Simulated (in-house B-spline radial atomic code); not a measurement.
Orbital energies and mean radii along the 92-electron series, configuration [Rn] 5f6. The effective charge is n√(-2ε), a non-relativistic measure. Computed with an all-electron radial atomic-structure program (B-spline basis): Dirac-Hartree-Fock, average of the configuration, finite nuclei.

For ions that NIST doesn't list, the configuration is carried over from the isoelectronic series.

```csv
ion,Z,energy of 5d5/2 (Eh),mean radius of 5d5/2 (bohr),energy of 6p1/2 (Eh),mean radius of 6p1/2 (bohr),energy of 5f7/2 (Eh),mean radius of 5f7/2 (bohr),energy of 5f5/2 (Eh),mean radius of 5f5/2 (bohr),effective charge of 5d5/2
Hs16+,108,-20.708,0.6237,-13.663,0.9677,-13.771,0.70495,-13.983,0.69374,32.178
Mt17+,109,-22.203,0.61171,-14.837,0.94141,-15.058,0.68625,-15.289,0.67531,33.319
Ds18+,110,?,?,?,?,?,?,?,?,?
Rg19+,111,?,?,?,?,?,?,?,?,?
Cn20+,112,-26.948,0.57846,-18.625,0.87001,-19.179,0.63672,-19.47,0.62642,36.707
```

Task: Fill in the row of Ds18+.

Result: energy of 5d5/2 (Eh): -23.742; mean radius of 5d5/2 (bohr): 0.60019; energy of 6p1/2 (Eh): -16.055; mean radius of 6p1/2 (bohr): 0.91644; energy of 5f7/2 (Eh): -16.389; mean radius of 5f7/2 (bohr): 0.66872; energy of 5f5/2 (Eh): -16.639; mean radius of 5f5/2 (bohr): 0.65802; effective charge of 5d5/2: 34.454.

Task: Fill in the row of Rg19+.

Result: energy of 5d5/2 (Eh): -25.324; mean radius of 5d5/2 (bohr): 0.58911; energy of 6p1/2 (Eh): -17.317; mean radius of 6p1/2 (bohr): 0.89268; energy of 5f7/2 (Eh): -17.763; mean radius of 5f7/2 (bohr): 0.65225; energy of 5f5/2 (Eh): -18.032; mean radius of 5f5/2 (bohr): 0.64176; effective charge of 5d5/2: 35.583.

Task: How does the screening of 5d5/2 change?

Result: Z less the effective charge goes from 75.82 at Z = 108 to 75.29 at Z = 112.

Cost: 5 timed runs behind this needed 1.1 to 1.7 s of wall time each (median 1.5 s), on one thread (processor not recorded).
